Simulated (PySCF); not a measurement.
**Magnetisability: `F/C(CCC)=C(\C)Cl`, C$_{6}$H$_{10}$ClF**

Cartesian coordinates in Å; atom numbers follow the order of the lines, from 1:
```xyz
18

C    -1.9608    0.9222    0.1392
C    -1.8452   -0.4510   -0.5086
C    -0.6639   -1.2556    0.0538
C     0.6435   -0.6292   -0.2956
F     0.9682   -0.7719   -1.6089
C     1.4940    0.0417    0.4756
C     2.7846    0.6469    0.0371
Cl    1.1275    0.2529    2.1556
H    -1.0703    1.5153   -0.0554
H    -2.0799    0.8281    1.2162
H    -2.8215    1.4551   -0.2572
H    -2.7626   -1.0164   -0.3336
H    -1.7195   -0.3392   -1.5875
H    -0.6832   -2.2604   -0.3757
H    -0.7479   -1.3335    1.1371
H     3.6130    0.2036    0.5879
H     2.7835    1.7179    0.2350
H     2.9318    0.4799   -1.0264
```

Level of theory: GIAO X3LYP/ANO-RCC-VDZP magnetisability, rotational g tensor and spin-rotation constants, non-relativistic, gas phase (PySCF). Geometry: GFN2-xTB.

Problem. What are the magnetisability and the molar susceptibility?

Solution. Isotropic -1456 × 10⁻³⁰ J/T², or -87.7 × 10⁻⁶ cm³/mol; principal values -1520, -1436, -1413 × 10⁻³⁰ J/T², anisotropy 98 × 10⁻³⁰ J/T² (root of half the summed squared differences of the principal values). The susceptibility is in cgs units.

Problem. Split it along the inertial axes a, b, c into diamagnetic and paramagnetic parts about the centre of mass, with the quadrupole moment.

Solution. 
| axis | χ (10⁻⁶ cm³/mol) | diamagnetic (10⁻⁶ cm³/mol) | paramagnetic (10⁻⁶ cm³/mol) | summed x² of all electrons (Å²) | quadrupole Θ (D Å) |
| --- | --- | --- | --- | --- | --- |
| a | -86.1 | -690.1 | 604.1 | 204.4 | +3.55 |
| b | -87.1 | -1059.0 | 971.9 | 117.5 | -4.48 |
| c | -90.0 | -1365.4 | 1275.4 | 45.2 | +0.93 |

Anisotropies 2χaa − χbb − χcc = +4.9 and 2χbb − χaa − χcc = +1.9 × 10⁻⁶ cm³/mol. Θ is traceless in Buckingham's convention.

Problem. And the rotational g tensor?

Solution. 
| axis | rotational constant (GHz) | g | nuclear part | electronic part |
| --- | --- | --- | --- | --- |
| a | 2.0050 | -0.0138 | 0.5552 | -0.5690 |
| b | 1.2981 | -0.0055 | 0.5872 | -0.5927 |
| c | 0.9400 | -0.0041 | 0.5592 | -0.5632 |

Asymmetric top; isotopes 12C, 35Cl, 19F, 1H; no vibrational averaging.

Cost: the PySCF run behind this (18 atoms in its input) needed 48 s of wall time on one thread of Intel Xeon 6975P-C, with a peak memory of 0.86 GiB. The host was shared with other jobs.
